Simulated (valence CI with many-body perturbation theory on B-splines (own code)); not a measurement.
# Cn62+: key properties

Level of theory: relativistic CI+MBPT: four valence electrons over a frozen Dirac-Fock core [Kr] 4d10, a basis of 8 s, 8 p, 9 d, 9 f, 6 g, 3 h, 2 i functions for each j, with the one-electron correlation potential Σ1, the two-electron term Σ2, the three-electron term Σ3, Breit, model QED; selected CI, second order for the rest, scaled by the run's own slope (own B-spline code, finite nucleus).

No measured spectrum was set against this ion. As an estimate, large intervals hold to a few tenths of a per cent, small ones and those within an open d or f shell to about a per cent. Only levels of the ground parity were solved; by the run's estimate the other parity begins above the list, which can be wrong where configurations are misplaced. The start configuration was taken from a lighter ion of the sequence.

Levels are named by their leading jj configuration (3d3/2^4 stands for four electrons in 3d with j = 3/2), which in mixed levels can hold well under half, so a name can repeat and another be missing.

Rates and lifetimes use the calculated energies. Strong lines usually hold to 10 to 20 %, long lifetimes can be off by a factor of two.

Problem. What is the ground level?

Solution. (4f5/2^4) J=4, composition 41 % 4f4 3H + 32 % 4f4 5I + 11 % 4f4 1G, g = 0.798.

Problem. Name the longest-lived excited levels whose lifetime is computed, and their main decay.

Solution. (4f5/2^4) J=2 at 58926 cm⁻¹ lives 22.9 s, mostly by E2 to (4f5/2^4) J=4; (4f5/2^3 4f7/2) J=8 at 380570 cm⁻¹ lives 2.21 s, mostly by M1 to (4f5/2^3 4f7/2) J=7; (4f5/2^3 4f7/2) J=7 at 376490 cm⁻¹ lives 383 ms, mostly by M1 to (4f5/2^3 4f7/2) J=6.

Problem. How well does LS coupling describe the low levels?

Solution. Among the lowest 20 levels the leading LS term, summed over configurations, holds 39 % on average. For single configurations the figures are 39 % in LS and 98 % in jj coupling. Terms mix most in the J = 4 level at 528200 cm⁻¹, where the leading one holds 24 %.

Problem. What is the ionisation energy?

Solution. 4047.5 eV.

Time and hardware: the calculation behind this took 3.3 min of wall time on one thread of Intel Xeon at 2.3 GHz. The host was shared with other jobs.
